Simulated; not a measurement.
All-electron atom: Ac61+ in [Ar] 3d10.

Method: non-relativistic Kohn-Sham, LB94 model potential, spin-polarised, spherical densities, point nucleus; relativity is left out, which matters for an element this heavy; computed with a radial shooting solver on a logarithmic mesh with Libxc functionals.

Energy parts (eV):
part                   energy
kinetic             560498.52
electron-nucleus  -1201355.57
Hartree              87933.31
(The LB94 potential has no energy functional, so no total or exchange-correlation energy is given.)

Orbitals (lengths in bohr, moments of r in powers of bohr):
1s: occ. 2; eigenvalue (eV) -97697.12; <r> 0.01698; <1/r> 88.49
2s: occ. 2; eigenvalue (eV) -19824.92; <r> 0.07095; <1/r> 21.01
2p: occ. 6; eigenvalue (eV) -19306.32; <r> 0.05982; <1/r> 21.06
3s: occ. 2; eigenvalue (eV) -7455.399; <r> 0.1735; <1/r> 8.438
3p: occ. 6; eigenvalue (eV) -7210.961; <r> 0.1642; <1/r> 8.405
3d: occ. 10; eigenvalue (eV) -6765.220; <r> 0.1420; <1/r> 8.337

The highest occupied level is 3d at -6765.2 eV. For comparison, the ionisation energy in NIST's Atomic Spectra Database is 6767 eV (theoretical). In exact Kohn-Sham theory the highest level is minus the ionisation energy, but local and semilocal functionals leave it too shallow, through self-interaction and a potential that decays too fast; potentials with the right tail come closer.

Time and hardware: the calculation behind this took 0.11 s of wall time on one thread (processor not recorded).
